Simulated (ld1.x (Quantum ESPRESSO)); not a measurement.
# Pseudopotential generation for Mo (Z = 42): TM semilocal, PBE, scalar-relativistic.

ld1.x (Quantum ESPRESSO) 7.5 was run on this input:

```
&input
   title='Mo', zed=42., rel=1, dft='PBE', iswitch=3,
   config='[Kr] 4d5 5s0.5 5p0.5',
   nld=3, rlderiv=2.15, eminld=-7.0, emaxld=5.0, deld=0.02
 /
 &inputp
   pseudotype=1, tm=.true., lloc=1,
   nlcc=.false.,
   file_pseudopw='Mo.pp', file_wfcaegen='ae.wfc', file_wfcncgen='nc.wfc'
 /
3
4S  1  0   2.00   0.00  1.95  1.95  0.0
4D  3  2   5.00   0.00  1.45  1.45  0.0
4P  2  1   6.00   0.00  1.55  1.55  0.0
 &test
   configts(1)='4s2 4p6 4d5 5s0.5 5p0.5'
 /
```

Command:

```bash
ld1.x < Mo.in > Mo.out
```

Resulting log (shortened: banner, matrices, multipoles, cross overlaps and the repeated all-electron block are left out):

```
Program LD1 v.7.5
     --------------------------- All-electron run ----------------------------

     Mo
     scalar relativistic calculation

     atomic number is 42.00
     dft =PBE   lsd =0 sic =0 latt =0  beta=0.20 tr2=1.0E-14
     Exchange-correlation= PBE
                           (   1   4   3   4   0   0   0)
     mesh =1229 r(mesh) = 100.71859 a.u. xmin = -7.00 dx = 0.01250
     1 Ry =  13.60569312 eV, c = 137.03599908

     n l     nl                  e(Ry)          e(Ha)          e(eV)
     1 0     1S 1( 2.00)     -1456.9924      -728.4962    -19823.3912
     2 0     2S 1( 2.00)      -205.8189      -102.9094     -2800.3083
     2 1     2P 1( 6.00)      -183.9999       -92.0000     -2503.4466
     3 0     3S 1( 2.00)       -35.0750       -17.5375      -477.2190
     3 1     3P 1( 6.00)       -27.9243       -13.9622      -379.9301
     4 0     4S 1( 2.00)        -4.7814        -2.3907       -65.0538
     4 1     4P 1( 6.00)        -2.8812        -1.4406       -39.2001
     3 2     3D 1(10.00)       -16.2919        -8.1460      -221.6628
     4 2     4D 1( 5.00)        -0.3249        -0.1625        -4.4206
     5 0     5S 1( 0.50)        -0.3354        -0.1677        -4.5631
     5 1     5P 1( 0.50)        -0.1044        -0.0522        -1.4203

     final scf error:  1.5E-15 reached in  30 iterations

     Etot =   -8097.130331 Ry,   -4048.565166 Ha, -110167.070464 eV

     Ekin =    8348.842069 Ry,    4174.421035 Ha,  113591.783124 eV
     Encl =  -19512.171369 Ry,   -9756.085684 Ha, -265476.615807 eV
     Eh   =    3313.075930 Ry,    1656.537965 Ha,   45076.694393 eV
     Exc  =    -246.876961 Ry,    -123.438481 Ha,   -3358.932174 eV

     normalization and overlap integrals

     s(1S/1S) =  1.000000  <r> =   0.0352  <r2> =    0.0017  r(max) =   0.0229
     s(2S/2S) =  1.000000  <r> =   0.1537  <r2> =    0.0279  r(max) =   0.1303
     s(2P/2P) =  1.000000  <r> =   0.1340  <r2> =    0.0219  r(max) =   0.1041
     s(3S/3S) =  1.000000  <r> =   0.4289  <r2> =    0.2107  r(max) =   0.3819
     s(3P/3P) =  1.000000  <r> =   0.4306  <r2> =    0.2158  r(max) =   0.3771
     s(4S/4S) =  1.000000  <r> =   1.1078  <r2> =    1.3919  r(max) =   0.9874
     s(4P/4P) =  1.000000  <r> =   1.2379  <r2> =    1.7597  r(max) =   1.0777
     s(3D/3D) =  1.000000  <r> =   0.4153  <r2> =    0.2074  r(max) =   0.3246
     s(4D/4D) =  1.000000  <r> =   1.9732  <r2> =    4.9093  r(max) =   1.3838
     s(5S/5S) =  1.000000  <r> =   3.5488  <r2> =   14.5162  r(max) =   2.9295
     s(5P/5P) =  1.000000  <r> =   5.2699  <r2> =   32.9171  r(max) =   4.0545

     ------------------------ End of All-electron run ------------------------

     --------------------- Generating NC pseudopotential ---------------------

      Generating local pot.: lloc=1, matching radius rcloc =   1.5500

      Wfc   4S  rcut= 1.939  Using Troullier-Martins method

      Wfc   4D  rcut= 1.437  Using Troullier-Martins method

     ------------------- End of pseudopotential generation -------------------

     Computing logarithmic derivative in   2.15674
     Computing logarithmic derivative in   2.15674
     Computing the partial wave expansion
     R is outside the sphere for l=    0 j= 0.00
       no projector for channel:   1
     R is outside the sphere for l=    2 j= 0.00

     ---------------------- Testing the pseudopotential ----------------------

     Mo
     scalar relativistic calculation

     atomic number is 42.00   valence charge is 14.00
     dft =PBE   lsd =0 sic =0 latt =0  beta=0.20 tr2=1.0E-14
     mesh =1229 r(mesh) = 100.71859 xmin = -7.00 dx = 0.01250

     n l     nl             e AE (Ry)        e PS (Ry)    De AE-PS (Ry)
     1 0     4S   1( 2.00)       -4.78136       -4.78503        0.00367
     2 1     4P   1( 6.00)       -2.88116       -2.88455        0.00340
     3 2     4D   1( 5.00)       -0.32491       -0.32730        0.00239
     2 0     5S   1( 0.50)       -0.33538       -0.46729        0.13191  !
     3 1     5P   1( 0.50)       -0.10439       -0.10683        0.00244

     eps = 3.8E-15  iter = 19

     Etot =   -8097.130331 Ry,   -4048.565166 Ha, -110167.070464 eV
     Etotps =  -137.333613 Ry,     -68.666806 Ha,   -1868.518993 eV

     Ekin =      43.625285 Ry,      21.812643 Ha,     593.552245 eV
     Encl =    -280.402060 Ry,    -140.201030 Ha,   -3815.064386 eV
     Ehrt =     113.133843 Ry,      56.566922 Ha,    1539.264350 eV
     Ecxc =     -15.315074 Ry,      -7.657537 Ha,    -208.372202 eV
     Epseu=       1.624394 Ry,       0.812197 Ha,      22.101000 eV

     ---------------------- End of pseudopotential test ----------------------
```

Generation and configuration tests took about 4.5 s on one core of a shared server CPU.

Transferability test of the new file with ld1.x, input:

```
&input
   title='Mo', zed=42., rel=1, dft='PBE', iswitch=2,
   config='[Kr] 4d5 5s0.5 5p0.5'
 /
 &test
   file_pseudo='Mo.pp', nconf=8,
   configts(1)='4s2 4p6 4d5 5s0.5 5p0.5',
   configts(2)='4s2 4p6 4d5 5s1 5p0',
   configts(3)='4s2 4p6 4d5 5s0 5p0',
   configts(4)='4s2 4p6 4d4 5s0 5p0',
   configts(5)='4s2 4p6 4d6 5s0 5p0',
   configts(6)='4s2 4p6 4d2 5s0 5p0',
   configts(7)='4s2 4p6 4d3 5s0 5p0',
   configts(8)='4s2 4p6 4d4 5s1 5p1'
 /
```

```bash
ld1.x < Mo.test.in > Mo.test.out
```

Pseudopotential blocks of its output, shortened (energy terms left out; the distinct warnings before each block abridged to one line each):

```
     ---------------------- Testing the pseudopotential ----------------------

     n l     nl             e AE (Ry)        e PS (Ry)    De AE-PS (Ry)
     1 0     4S   1( 2.00)       -4.78136       -4.78503        0.00367
     2 1     4P   1( 6.00)       -2.88116       -2.88455        0.00340
     3 2     4D   1( 5.00)       -0.32491       -0.32730        0.00239
     2 0     5S   1( 0.50)       -0.33538       -0.46729        0.13191  !
     3 1     5P   1( 0.50)       -0.10439       -0.10683        0.00244

     eps = 1.7E-15  iter = 22

     Etot =   -8097.130331 Ry,   -4048.565166 Ha, -110167.070464 eV
     Etotps =  -137.333610 Ry,     -68.666805 Ha,   -1868.518953 eV

     ---------------------- End of pseudopotential test ----------------------

          Warning: n=2, l=0 expected 1 nodes, found 2
     Warning: n=3, l=2 expected 0 nodes, found 1
     ---------------------- Testing the pseudopotential ----------------------

     n l     nl             e AE (Ry)        e PS (Ry)    De AE-PS (Ry)
     1 0     4S   1( 2.00)       -4.72938       -4.69959       -0.02980  !
     2 1     4P   1( 6.00)       -2.82861       -2.80147       -0.02714  !
     3 2     4D   1( 5.00)       -0.27582       -0.25558       -0.02024  !
     2 0     5S   1( 1.00)       -0.30034       -0.41084        0.11051  !
     3 1     5P   1( 0.00)       -0.07669       -0.06991       -0.00678  !

     eps = 1.8E-15  iter = 25

     Etot =   -8097.243804 Ry,   -4048.621902 Ha, -110168.614336 eV
     Etotps =  -137.508611 Ry,     -68.754306 Ha,   -1870.899966 eV
     dEtot_ae =      -0.113473 Ry
     dEtot_ps =      -0.175001 Ry,   Delta E=       0.061529 Ry

     ---------------------- End of pseudopotential test ----------------------

          ---------------------- Testing the pseudopotential ----------------------

     n l     nl             e AE (Ry)        e PS (Ry)    De AE-PS (Ry)
     1 0     4S   1( 2.00)       -5.22677       -5.27789        0.05112  !
     2 1     4P   1( 6.00)       -3.32867       -3.37588        0.04722  !
     3 2     4D   1( 5.00)       -0.76541       -0.80172        0.03631  !
     2 0     5S   1( 0.00)       -0.72238       -0.90385        0.18147  !
     3 1     5P   1( 0.00)       -0.43422       -0.45385        0.01963  !

     eps = 6.9E-15  iter = 27

     Etot =   -8096.737397 Ry,   -4048.368698 Ha, -110161.724320 eV
     Etotps =  -136.857866 Ry,     -68.428933 Ha,   -1862.046127 eV
     dEtot_ae =       0.392934 Ry
     dEtot_ps =       0.475744 Ry,   Delta E=      -0.082810 Ry

     ---------------------- End of pseudopotential test ----------------------

          ---------------------- Testing the pseudopotential ----------------------

     n l     nl             e AE (Ry)        e PS (Ry)    De AE-PS (Ry)
     1 0     4S   1( 2.00)       -6.08228       -6.14375        0.06148  !
     2 1     4P   1( 6.00)       -4.17108       -4.22861        0.05753  !
     3 2     4D   1( 4.00)       -1.53074       -1.57766        0.04692  !
     2 0     5S   1( 0.00)       -1.30116       -1.55720        0.25604  !
     3 1     5P   1( 0.00)       -0.93263       -0.96286        0.03023  !

     eps = 4.6E-15  iter = 24

     Etot =   -8095.600994 Ry,   -4047.800497 Ha, -110146.262764 eV
     Etotps =  -135.679557 Ry,     -67.839778 Ha,   -1846.014412 eV
     dEtot_ae =       1.529338 Ry
     dEtot_ps =       1.654053 Ry,   Delta E=      -0.124716 Ry

     ---------------------- End of pseudopotential test ----------------------

          ---------------------- Testing the pseudopotential ----------------------

     n l     nl             e AE (Ry)        e PS (Ry)    De AE-PS (Ry)
     1 0     4S   1( 2.00)       -4.57216       -4.60624        0.03408  !
     2 1     4P   1( 6.00)       -2.67899       -2.70909        0.03010  !
     3 2     4D   1( 6.00)       -0.16965       -0.19038        0.02073  !
     2 0     5S   1( 0.00)       -0.25380       -0.32994        0.07614  !
     3 1     5P   1( 0.00)       -0.05553       -0.06276        0.00723  !

     eps = 4.7E-15  iter = 24

     Etot =   -8097.187759 Ry,   -4048.593879 Ha, -110167.851807 eV
     Etotps =  -137.337320 Ry,     -68.668660 Ha,   -1868.569427 eV
     dEtot_ae =      -0.057428 Ry
     dEtot_ps =      -0.003710 Ry,   Delta E=      -0.053718 Ry

     ---------------------- End of pseudopotential test ----------------------

          ---------------------- Testing the pseudopotential ----------------------

     n l     nl             e AE (Ry)        e PS (Ry)    De AE-PS (Ry)
     1 0     4S   1( 2.00)       -8.18071       -8.25296        0.07225  !
     2 1     4P   1( 6.00)       -6.22292       -6.28866        0.06573  !
     3 2     4D   1( 2.00)       -3.40343       -3.46187        0.05844  !
     2 0     5S   1( 0.00)       -2.69065       -3.14655        0.45590  !
     3 1     5P   1( 0.00)       -2.17762       -2.23108        0.05346  !

     eps = 8.1E-15  iter = 26

     Etot =   -8090.731820 Ry,   -4045.365910 Ha, -110080.014279 eV
     Etotps =  -130.702691 Ry,     -65.351345 Ha,   -1778.300702 eV
     dEtot_ae =       6.398512 Ry
     dEtot_ps =       6.630919 Ry,   Delta E=      -0.232408 Ry

     ---------------------- End of pseudopotential test ----------------------

          ---------------------- Testing the pseudopotential ----------------------

     n l     nl             e AE (Ry)        e PS (Ry)    De AE-PS (Ry)
     1 0     4S   1( 2.00)       -7.07800       -7.14612        0.06812  !
     2 1     4P   1( 6.00)       -5.14642       -5.20993        0.06351  !
     3 2     4D   1( 3.00)       -2.41857       -2.47283        0.05426  !
     2 0     5S   1( 0.00)       -1.96231       -2.30957        0.34726  !
     3 1     5P   1( 0.00)       -1.51918       -1.56035        0.04117  !

     eps = 2.0E-15  iter = 28

     Etot =   -8093.635334 Ry,   -4046.817667 Ha, -110119.518600 eV
     Etotps =  -133.662992 Ry,     -66.831496 Ha,   -1818.577647 eV
     dEtot_ae =       3.494998 Ry
     dEtot_ps =       3.670618 Ry,   Delta E=      -0.175621 Ry

     ---------------------- End of pseudopotential test ----------------------

          ---------------------- Testing the pseudopotential ----------------------

     n l     nl             e AE (Ry)        e PS (Ry)    De AE-PS (Ry)
     1 0     4S   1( 2.00)       -5.03338       -4.99150       -0.04188  !
     2 1     4P   1( 6.00)       -3.12199       -3.08574       -0.03624  !
     3 2     4D   1( 4.00)       -0.50858       -0.48379       -0.02479  !
     2 0     5S   1( 1.00)       -0.42105       -0.56514        0.14409  !
     3 1     5P   1( 1.00)       -0.15369       -0.15021       -0.00348

     eps = 8.6E-15  iter = 25

     Etot =   -8096.968939 Ry,   -4048.484469 Ha, -110164.874606 eV
     Etotps =  -137.251505 Ry,     -68.625752 Ha,   -1867.401854 eV
     dEtot_ae =       0.161393 Ry
     dEtot_ps =       0.082105 Ry,   Delta E=       0.079287 Ry

     ---------------------- End of pseudopotential test ----------------------
```
